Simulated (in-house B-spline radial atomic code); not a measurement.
Response and correlation of the copernicium ion Cn⁹⁸⁺

Closed shell [Ne] 3s2 (3p1/2)2. Computed with a B-spline radial code for spherical atoms: Dirac-Hartree-Fock, relativistic RPA (time-dependent Dirac-Hartree-Fock) for the response and second-order many-body perturbation theory for correlation, no-pair Dirac-Coulomb Hamiltonian, finite nucleus.

The shells are closed in jj coupling only; the real ground state mixes other jj configurations.

The configuration is carried over from the isoelectronic series.

```
multipole (bohr³, bohr⁵, bohr⁷)   uncoupled  coupled RPA
                         dipole  0.00014134            ?
                     quadrupole   1.371e-06   1.4216e-06
                       octupole  1.3102e-08   1.3388e-08
```

Question: What is the coupled dipole polarisability?

Answer: 0.00014166 atomic units, +0 % against the uncoupled value.

Question: Which subshells carry the dipole polarisability?

Answer: 3s1/2 55.0 %, 3p1/2 41.6 %, 2p3/2 2.9 %.

Question: What does the dipole shielding factor come to?

Answer: The dipole shielding factor is 0.125, against the exact N/Z = 14/112 = 0.125 of the non-relativistic theorem.

Dipole polarisability at imaginary frequency:

```json
{"u (Eh)": "0", "α(iu) (bohr³)": "0.0001417"}
{"u (Eh)": "49.3", "α(iu) (bohr³)": "0.0001249"}
{"u (Eh)": "148", "α(iu) (bohr³)": "6.708e-05"}
{"u (Eh)": "296", "α(iu) (bohr³)": "3.036e-05"}
{"u (Eh)": "493", "α(iu) (bohr³)": "1.58e-05"}
{"u (Eh)": "985", "α(iu) (bohr³)": "6.263e-06"}
{"u (Eh)": "1970", "α(iu) (bohr³)": "2.174e-06"}
{"u (Eh)": "4930", "α(iu) (bohr³)": "4.302e-07"}
```

Question: What dispersion coefficients follow for two such ions (the dispersion part alone)?

Answer: C6 = (3/π)∫α(iu)²du = 2.194e-06 hartree·bohr⁶ and C8 = 1.228e-07 hartree·bohr⁸.

Lowest J = 1 odd-parity excitations:

```json
{"energy (eV)": "3383.3", "oscillator strength": "0.199", "leading channel": "3s1/2 → p3/2", "weight": "0.734"}
{"energy (eV)": "3488.9", "oscillator strength": "1.9", "leading channel": "3p1/2 → d3/2", "weight": "0.739"}
{"energy (eV)": "9006.7", "oscillator strength": "0.0633", "leading channel": "3p1/2 → s1/2", "weight": "0.999"}
{"energy (eV)": "9470.7", "oscillator strength": "0.291", "leading channel": "3s1/2 → p1/2", "weight": "0.999"}
{"energy (eV)": "10527", "oscillator strength": "0.289", "leading channel": "3p1/2 → d3/2", "weight": "1.0"}
{"energy (eV)": "10702", "oscillator strength": "0.0505", "leading channel": "3s1/2 → p3/2", "weight": "1.0"}
{"energy (eV)": "13019", "oscillator strength": "0.0154", "leading channel": "3p1/2 → s1/2", "weight": "1.0"}
{"energy (eV)": "13412", "oscillator strength": "0.075", "leading channel": "3s1/2 → p1/2", "weight": "0.999"}
```

Second-order correlation energy by the highest angular momentum of the excited pair (hartree): s -0.05567, p -0.2951, d -0.3664, f -0.08461, g -0.02814, h -0.01045, i -0.004759, k -0.00245.

Question: What is the second-order correlation energy at the partial-wave limit?

Answer: The listed waves sum to -0.8476 hartree; extrapolating the increments as (l + 1/2)⁻⁴ gives -0.85261 hartree, -1.66 eV per electron.

The run behind this took 1.2 s of wall time on one thread (processor not recorded).
